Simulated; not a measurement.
Species: the protactinium ion Pa+. Configuration: [Rn] 5f2 7s2 (the NIST ground configuration). Method: Dirac Kohn-Sham, PBE, spin-unpolarised, spherical densities, finite nucleus; open shells are shared between the two j in proportion to 2j + 1; Fermi nuclear charge, rms radius 5.6995 fm; computed with a radial shooting solver on a logarithmic mesh with Libxc functionals.

Radial electron density D(r) = 4 pi r^2 rho(r):

| r (bohr) | D(r) (e/bohr) |
|---|---|
| 0.002684 | 70.09 |
| 0.003697 | 94.12 |
| 0.00505 | 117.6 |
| 0.006955 | 135.3 |
| 0.009578 | 140.1 |
| 0.01309 | 131.8 |
| 0.01802 | 123.2 |
| 0.02462 | 134.3 |
| 0.0339 | 164.3 |
| 0.04669 | 173.9 |
| 0.06378 | 148.9 |
| 0.08784 | 147.8 |
| 0.121 | 170.0 |
| 0.1653 | 130.2 |
| 0.2276 | 105.5 |
| 0.3109 | 120.8 |
| 0.4282 | 73.36 |
| 0.5896 | 40.49 |
| 0.8055 | 31.70 |
| 1.109 | 16.80 |
| 1.515 | 9.693 |
| 2.087 | 4.715 |
| 2.874 | 1.725 |
| 3.926 | 0.7824 |
| 5.407 | 0.2223 |
| 7.446 | 0.02172 |
| 10.17 | 0.0005352 |

D(r) has 4 maxima, at r = 0.00898, 0.0428, 0.119, 0.296 bohr, and minima at 0.0183, 0.0755, 0.212 bohr, inside which lie 2.06, 10.91, 30.10 electrons.

Run time: the calculation behind this took 0.2 s on one thread of Arm Neoverse V2. The host was shared, so the time is rough.
